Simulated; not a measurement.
Species: the berkelium ion Bk+. Configuration: [Rn] 5f9 7s1. All-electron calculation, scalar-relativistic Kohn-Sham, PBE, spin-polarised, spherical densities, point nucleus; open shells are filled with parallel spins first (spin-orbit coupling, left out, can overturn this in heavy ions). Program: a radial shooting solver on a logarithmic mesh with Libxc functionals.

Normalised radial functions P(r) = r R(r), r in bohr:

```
   r/bohr * 5f up (the largest magnitude, 0.974, reaches the edge; | marks zero)
 0.002979                             *
 0.004069                             *
 0.005604                             *
 0.007717                             *
  0.01063                             *
  0.01452                             *
  0.01999                             *
  0.02754                             *
  0.03792                             *
   0.0518                             |*
  0.07134                             |  *
  0.09825                             |     *
   0.1353                             |         *
   0.1848                             |            *
   0.2545                             |            *
   0.3505                             |    *
   0.4827                   *         |
   0.6595       *                     |
   0.9082  *                          |
    1.251      *                      |
    1.722              *              |
    2.353                     *       |
     3.24                         *   |
    4.463                            *|
    6.146                             *
    8.396                             *
    11.56                             *
```

5f up: eigenvalue -11.183 eV, 1 radial node at r = 0.393 bohr, <r> = 1.22 bohr, 90 % of the charge inside 1.99 bohr.

Timing: the run behind this needed 0.51 s of wall time on one thread (processor not recorded).
